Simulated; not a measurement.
Reactions of `C=C[SiH](O)[SiH](O)F`.

Isolated molecules relaxed with PBE0-D4/def2-TZVP; ΔE leaves out vibrations. CCSD(T)/CBS is the MP2 limit (def2-TZVPP, def2-QZVPP) plus CCSD(T) − MP2 in def2-TZVPP, frozen cores. This one scheme is used for every species. Functionals use def2-TZVPP. Each species was taken in one conformer, which may not be the lowest.

```csv
reaction,B2PLYP (eV),CCSD(T)/CBS(def2) (eV)
`C=C[Si@@H](O)[Si@@H](O)F` + `C=N` → `C=N[SiH](O)F` + `C=C[SiH2]O`,-0.79,-0.75
`C=C[Si@@H](O)[Si@@H](O)F` + `O[SiH3]` → `C=C[SiH](O)[SiH2]O` + `O[SiH2]F`,-0.01,-0.03
`C=C[Si@@H](O)[Si@@H](O)F` + H₂ → `C=C[SiH](O)[SiH2]O` + H–F,1.43,1.38
`C=C[Si@@H](O)[Si@@H](O)F` + H–F → `O[Si@H](F)[Si@H](O)F` + `C=C`,-1.52,-1.40
`C=C[Si@@H](O)[Si@@H](O)F` + `BO` → `BO[SiH](O)F` + `C=C[SiH2]O`,-1.35,-1.32
`C=C[Si@@H](O)[Si@@H](O)F` + HCl → `O[Si@H](Cl)[Si@@H](O)F` + `C=C`,-1.10,-1.07
`C=C[Si@@H](O)[Si@@H](O)F` + CH₄ → `C[Si@H](O)[Si@H](O)F` + `C=C`,0.07,0.07
`C=C[Si@@H](O)[Si@@H](O)F` + H₂O → `C=C[SiH](O)[SiH](O)O` + H–F,0.46,0.43
`C=C[Si@@H](O)[Si@@H](O)F` + `C[SiH](O)O` → `C=C[Si@@H](O)O[Si@@H](C)O` + `O[SiH2]F`,-1.61,-1.61
`C=C[Si@@H](O)[Si@@H](O)F` + H–F → `O[SiH](F)F` + `C=C[SiH2]O`,-1.96,-1.85
```

Largest T1 diagnostic: 0.014, for `BO`.

Wall times of runs on species here: PBE0-D4/def2-TZVP vibrational analysis (18 runs), 0.15 s to 5.1 min each. They ran on 2 to 4 threads of various AMD EPYC, Arm Neoverse and Intel Xeon processors (where recorded), plus one NVIDIA H100 GPU for one of the runs. Some shared hosts and GPUs; development build.
